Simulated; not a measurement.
A geometry optimisation was started from the structure below. H9Si4 (intended: SMILES [SiH2][SiH]([SiH3])[SiH3]), torsions set: Si3-Si2-Si4-H11 = 60 deg, Si4-Si2-Si3-H8 = -60 deg.

```xyz
13

Si     0.0639     2.4340     0.1498
Si    -0.0072     0.2308    -0.4830
Si    -1.8354    -1.0926     0.1260
Si     2.0140    -0.8191    -0.0088
H     -0.6802     3.4852    -0.5525
H     -0.1133     2.7710     1.5665
H     -0.0792     0.3468    -1.9640
H     -1.9163    -2.3964    -0.5399
H     -3.0892    -0.3946    -0.1833
H     -1.8444    -1.3481     1.5701
H      2.1621    -2.0934    -0.7165
H      3.1736    -0.0083    -0.3835
H      2.1514    -1.1152     1.4191
```
Charge 0, spin multiplicity 2.

Level of theory: B3LYP (VWN5)/def2-TZVP, unrestricted.

After 11 energy evaluations the energy has fallen by 3.63 kcal/mol and the intended bonds are there. The end point (C1): minimum. The set torsions now read 56, -59°.

Final geometry:
Bond lengths (Å): Si1–Si2 2.338, Si1–H5 1.488, Si1–H6 1.487, Si2–Si3 2.360, Si2–Si4 2.354, Si2–H7 1.489, Si3–H8 1.486, Si3–H9 1.484, Si3–H10 1.484, Si4–H11 1.484, Si4–H12 1.484, Si4–H13 1.484; angles (°): Si2–Si1–H5 114.2, Si2–Si1–H6 113.4, H5–Si1–H6 109.1, Si1–Si2–Si3 111.5, Si1–Si2–Si4 110.3, Si1–Si2–H7 107.4, Si3–Si2–Si4 111.1, Si3–Si2–H7 108.1, Si4–Si2–H7 108.4, Si2–Si3–H8 111.0, Si2–Si3–H9 110.2, Si2–Si3–H10 109.7, H8–Si3–H9 108.6, H8–Si3–H10 108.6, H9–Si3–H10 108.7, Si2–Si4–H11 110.3, Si2–Si4–H12 110.7, Si2–Si4–H13 110.0, H11–Si4–H12 108.7, H11–Si4–H13 108.5, H12–Si4–H13 108.6.

At the end point <S²> = 0.75. Bonds are judged by distance (1.2 times the sum of covalent radii, 1.32 for bridging hydrogen, 1.5 where pieces are held stiffly; atoms across a flat four-ring of two O, N, S or halogen bridges, and doubly bridged s-block atoms, are not joined).
